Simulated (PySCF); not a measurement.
Numbering as in the mapped SMILES `[CH3:1][C:2]([CH3:3])([CH3:4])[C:5](=[O:6])[F:7]`; H(Xn) means a hydrogen on atom n.

Geometry: PBE0-D3(BJ)/def2-SVP; GIAO shifts from PySCF, gas phase, non-relativistic, averaged over equivalent atoms.

At BP86/pcSseg-1 (164 basis functions, 54 s wall time on 1 thread of an Intel Xeon Platinum 8175M, shared host):
```csv
atoms,δ (ppm)
C5,174.4
C2,41.5
C1/C3/C4,29.1
O6,438.1
F7,12.7
H(C1)/H(C3)/H(C4),1.25
```

Chemical shifts δ = σref − σ; TMS for 13C (σ = 179.74 ppm) and 1H (σ = 31.27 ppm); H2O for 17O (σ = 332.56 ppm); CFCl3 for 19F (σ = 144.75 ppm), all at this level.

**Question.** What do these become at B3LYP/pcSseg-1?

**Answer.** 
| atoms | δ at B3LYP/pcSseg-1 | change |
| --- | --- | --- |
| C5 | 176.8 | +2.4 |
| C2 | 40.5 | -1.0 |
| C1/C3/C4 | 28.6 | -0.5 |
| O6 | 451.6 | +13.5 |
| F7 | 21.7 | +9.0 |
| H(C1)/H(C3)/H(C4) | 1.24 | -0.01 |

Scale: 13C (σ = 179.24 ppm), 1H (σ = 31.38 ppm) vs TMS; H2O for 17O (σ = 334.04 ppm); 19F (σ = 171.94 ppm) vs CFCl3 (reference shieldings calculated alike).

The largest change is at O6 (carbonyl oxygen). Cost: 164 basis functions, 27 s wall time on 1 thread of an Intel Xeon Platinum 8175M, shared host. The order of the carbon signals is the same at both levels.

Unscaled 19F shifts against computed CFCl3 carry errors that often reach 10 to 50 ppm. Unscaled 17O shifts of doubly bonded oxygen tend to come out too high, by tens of ppm or more. Experimental scales use liquid or dissolved standards, which lie at an offset from isolated H2O (liquid H2O: subtract about 36 ppm).
